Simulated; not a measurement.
Ideal-gas functions of `C=C(F)BCl` at 400 K and 1 bar, from a frequency run at PBE0-D4/def2-TZVP.

Molar mass 92.31 g/mol, point group Cs (symmetry number 1), electronic degeneracy 1, moments of inertia 51.369, 224.048, 275.417 u Å². Harmonic wavenumbers (cm⁻¹, unscaled): 102, 165, 353, 456, 526, 757, 782, 827, 896, 954, 970, 1123, 1344, 1402, 1682, 2671, 3176, 3279.

Use S(trans) = R[1.5 ln M + 2.5 ln T − 1.1517]; rotational temperatures θ = 24.2544 K / I; S(rot) = R[ln(√π/σ · √(T³/θAθBθC)) + 1.5]; for each mode x = 1.438777 ν̃/T, S = R[x/(eˣ − 1) − ln(1 − e⁻ˣ)] and H = RT x/(eˣ − 1); 1 cm⁻¹ = 0.0119627 kJ/mol; R = 8.31446 J/(mol·K).

**Question.** By hand: the entropy, in J/(mol·K).

**Answer.** Translation 171.4. Rotation: θ = 0.4722, 0.1083, 0.0881 K, giving 114.4. Vibration, mode by mode: 16.70, 12.77, 6.87, 5.07, 4.15, 2.16, 2.01, 1.77, 1.45, 1.23, 1.17, 0.75, 0.39, 0.33, 0.14, 0.01, 0.00, 0.00, in all 57.0. Electronic 0.0. Sum 342.8 J/(mol·K).

**Question.** By hand: H − E and G − E in kJ/mol, counted from the electronic energy.

**Answer.** Zero-point energy ½ × 21465 × 0.0119627 = 128.4; thermal vibration 12.8; translation, rotation and pV give 4 RT = 13.3. H − E = 154.5 kJ/mol, and G − E = 154.5 − 400 × 342.8/1000 = 17.4 kJ/mol.

Vibration gives 17 % of the entropy, 16.7 J/(mol·K) of it from the mode under 150 cm⁻¹: soft modes count most, and the harmonic formula is weakest for them. The sum counts one conformer and one mirror image; others add a mixing term.

Wall times of runs on this molecule (8 atoms): PBE0-D4/def2-TZVP relaxation, 10 s; PBE0-D4/def2-TZVP vibrational analysis, 55 s. They ran on 2 threads of AMD EPYC 9R45. The hosts were shared with other jobs. The program was a development build.
